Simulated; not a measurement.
Reactions of C5H12S (`CC(C)C(C)S`).

Isolated molecules relaxed with PBE0-D4/def2-TZVP; ΔE leaves out vibrations. CCSD(T)/CBS adds triple-zeta CCSD(T) − MP2 to the extrapolated MP2 energy (def2 sets, frozen cores). This one scheme is used for every species, atoms too. Open shells (•) are unrestricted, without spin–orbit coupling. Spin–orbit coupling would lower the free atoms: a little for C, S. One conformer a species, not always the lowest.

Order these by ΔE at CCSD(T)/CBS, lowest first. (Best estimate.)
A. `CC(C)C(C)S` → 5 C• + 12 H• + S•
B. `CC(C)C(C)S` → `CCCSCC`
C. `CC(C)C(C)S` + `OBS` → `CC(C)OBS` + `CCS`
D. `CC(C)C(C)S` → `[CH2]` (triplet) + `CCC(C)S`
E. `CC(C)C(C)S` + H₂ → `CCS` + propane
F. `CC(C)C(C)S` → `CCC(C)(C)S`

E (-48.9 kJ/mol), F (-7.0 kJ/mol), B (+10.2 kJ/mol), C (+28.9 kJ/mol), D (+437.1 kJ/mol), A (+6926.4 kJ/mol).

Largest T1 diagnostic: 0.013, for `OBS`.

Wall times of runs on species here: PBE0-D4/def2-TZVP vibrational analysis (6 runs), 0.15 s to 4.3 min each. They ran on 2 to 4 threads of various AMD EPYC and Intel Xeon processors (where recorded). Some shared hosts; development build.
